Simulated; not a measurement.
Values are calculated unless marked as measured or tabulated.
All-electron atom: Pt2+ in [Xe] 4f14 5d8.

Level of theory: scalar-relativistic Kohn-Sham, PBE, spin-polarised, spherical densities, point nucleus; open shells are filled with parallel spins first (spin-orbit coupling, left out, can overturn this in heavy ions) (a radial shooting solver on a logarithmic mesh with Libxc functionals).

Energy parts (Ry):
| part | energy |
|---|---|
| total | -36824.9384 |
| kinetic | 41081.3304 |
| electron-nucleus | -91406.2862 |
| Hartree | 14207.1939 |
| exchange-correlation | -707.1765 |

Orbitals (lengths in bohr, moments of r in powers of bohr; r(90%) holds 90 % of the orbital's charge):
| orbital | occ. | eigenvalue (Ry) | <r^2> | <r> | r(90%) |
|---|---|---|---|---|---|
| 1s up | 1 | -5766.725 | 0.0004059 | 0.01714 | 0.0313 |
| 1s down | 1 | -5766.725 | 0.0004059 | 0.01714 | 0.0313 |
| 2s up | 1 | -1014.319 | 0.006199 | 0.07234 | 0.112 |
| 2s down | 1 | -1014.308 | 0.006199 | 0.07234 | 0.112 |
| 2p up | 3 | -879.1244 | 0.005202 | 0.06523 | 0.106 |
| 2p down | 3 | -879.1162 | 0.005202 | 0.06523 | 0.106 |
| 3s up | 1 | -239.4366 | 0.04002 | 0.1871 | 0.274 |
| 3s down | 1 | -239.4329 | 0.04002 | 0.1871 | 0.274 |
| 3p up | 3 | -200.0745 | 0.04106 | 0.1882 | 0.281 |
| 3p down | 3 | -200.0704 | 0.04106 | 0.1882 | 0.281 |
| 3d up | 5 | -157.4337 | 0.03401 | 0.1704 | 0.264 |
| 3d down | 5 | -157.4265 | 0.03401 | 0.1704 | 0.264 |
| 4s up | 1 | -52.66701 | 0.1944 | 0.4150 | 0.595 |
| 4s down | 1 | -52.65731 | 0.1944 | 0.4150 | 0.595 |
| 4p up | 3 | -39.76092 | 0.2220 | 0.4419 | 0.641 |
| 4p down | 3 | -39.75196 | 0.2219 | 0.4419 | 0.641 |
| 4d up | 5 | -24.09878 | 0.2535 | 0.4682 | 0.699 |
| 4d down | 5 | -24.08841 | 0.2533 | 0.4681 | 0.699 |
| 4f up | 7 | -6.69963 | 0.3252 | 0.5165 | 0.834 |
| 4f down | 7 | -6.68391 | 0.3237 | 0.5155 | 0.832 |
| 5s up | 1 | -9.05462 | 1.018 | 0.9526 | 1.36 |
| 5s down | 1 | -8.98357 | 1.013 | 0.9502 | 1.36 |
| 5p up | 3 | -5.68802 | 1.371 | 1.101 | 1.60 |
| 5p down | 3 | -5.59898 | 1.364 | 1.098 | 1.60 |
| 5d up | 5 | -1.94742 | 2.815 | 1.552 | 2.38 |
| 5d down | 3 | -1.84743 | 2.867 | 1.563 | 2.41 |

The highest occupied level is 5d down at -25.136 eV. Summed over all electrons, <r^2> = 42.42 bohr^2, which gives a Langevin (diamagnetic) susceptibility term of -33.6 x 10^-6 cm^3/mol. For comparison, the ionisation energy in NIST's Atomic Spectra Database is 29 eV (theoretical). In exact Kohn-Sham theory the highest level is minus the ionisation energy, but local and semilocal functionals leave it too shallow, through self-interaction and a potential that decays too fast; potentials with the right tail come closer.

Cost: the run behind this took 0.33 s of wall time on one thread (processor not recorded).
